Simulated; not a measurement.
Q: Fm4+, 96 electrons, occupied as [Rn] 5f10. All-electron calculation, scalar-relativistic Kohn-Sham, LDA (Slater exchange, VWN5 correlation), spin-polarised, spherical densities, finite nucleus; open shells are filled with parallel spins first (spin-orbit coupling, left out, can overturn this in heavy ions); Fermi nuclear charge, rms radius 5.89 fm (estimated from 0.836 A^(1/3) + 0.57 fm). Program: a radial shooting solver on a logarithmic mesh with Libxc functionals. Some entries of the table are withheld. Estimate them.

| orbital | occ. | eigenvalue (hartree) | <1/r> (bohr^-1) |
|---|---|---|---|
| 1s down | 1 | -5236.987 | 143.6 |
| 1s up | 1 | -5236.987 | 143.6 |
| 2s up | 1 | -1013.499 | 33.92 |
| 2s down | 1 | -1013.498 | 33.92 |
| 2p up | 3 | -815.4943 | 26.91 |
| 2p down | 3 | -815.4929 | 26.91 |
| 3s up | 1 | -263.8662 | 12.39 |
| 3s down | 1 | -263.8439 | 12.39 |
| 3p up | 3 | -209.9346 | 10.45 |
| 3p down | 3 | -209.9111 | 10.45 |
| 3d up | 5 | -168.9300 | 9.592 |
| 3d down | 5 | -168.9108 | 9.592 |
| 4s up | 1 | -71.63477 | 5.435 |
| 4s down | 1 | -71.61837 | 5.434 |
| 4p up | 3 | -54.07357 | 4.664 |
| 4p down | 3 | -54.05829 | 4.664 |
| 4d up | 5 | -38.46570 | 4.207 |
| 4d down | 5 | -38.44882 | 4.207 |
| 4f up | 7 | -22.67281 | 3.869 |
| 4f down | 7 | -22.64947 | 3.870 |
| 5s up | 1 | -17.87276 | 2.521 |
| 5s down | 1 | -17.80472 | 2.525 |
| 5p up | 3 | -12.21658 | 2.141 |
| 5p down | 3 | -12.13374 | 2.145 |
| 5d up | 5 | -6.85435 | 1.802 |
| 5d down | 5 | -6.76197 | 1.805 |
| 6s up | 1 | -3.91281 | 1.092 |
| 6s down | 1 | -3.83729 | 1.085 |
| 6p up | 3 | (1) | 0.8640 |
| 6p down | 3 | (2) | 0.8547 |
| 5f up | 7 | -1.94392 | 1.288 |
| 5f down | 3 | -1.85616 | 1.280 |

A: 
(1) 6p up eigenvalue (hartree): -2.52104
(2) 6p down eigenvalue (hartree): -2.46734

Time and hardware: the run behind this took 0.32 s of wall time on one thread (processor not recorded).
